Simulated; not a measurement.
Values are calculated unless marked as measured or tabulated.
All-electron atom: Rn in [Rn] (the NIST ground configuration). Level of theory: Dirac Kohn-Sham, B86b exchange with PBE correlation, spin-unpolarised, spherical densities, point nucleus (a radial shooting solver on a logarithmic mesh with Libxc functionals).

Normalised radial functions P(r) = r R(r) (large component), r in bohr:

```
   r/bohr * 6p1/2 (the largest magnitude, 0.73, reaches the edge; | marks zero)
 0.002288                             *
 0.003638                             |*
  0.00574                             |*
 0.009057                             | *
  0.01429                             |  *
  0.02255                             |   *
  0.03557                             |   *
  0.05612                             |*
  0.08926                        *    |
   0.1408                         *   |
   0.2222                             |      *
   0.3506                             |     *
   0.5531                 *           |
   0.8727                       *     |
    1.377                             |                    *
     2.19                             |                          *
    3.455                             |            *
    5.451                             |  *
      8.6                             *
```

6p1/2: eigenvalue -10.352 eV, 4 radial nodes at r = 0.0585, 0.173, 0.407, 0.967 bohr, <r> = 2.23 bohr, 90 % of the charge inside 3.31 bohr.

Cost: the calculation behind this needed 0.22 s (wall time) on one thread of Arm Neoverse V2. The host was shared with other jobs, which can slow a run.
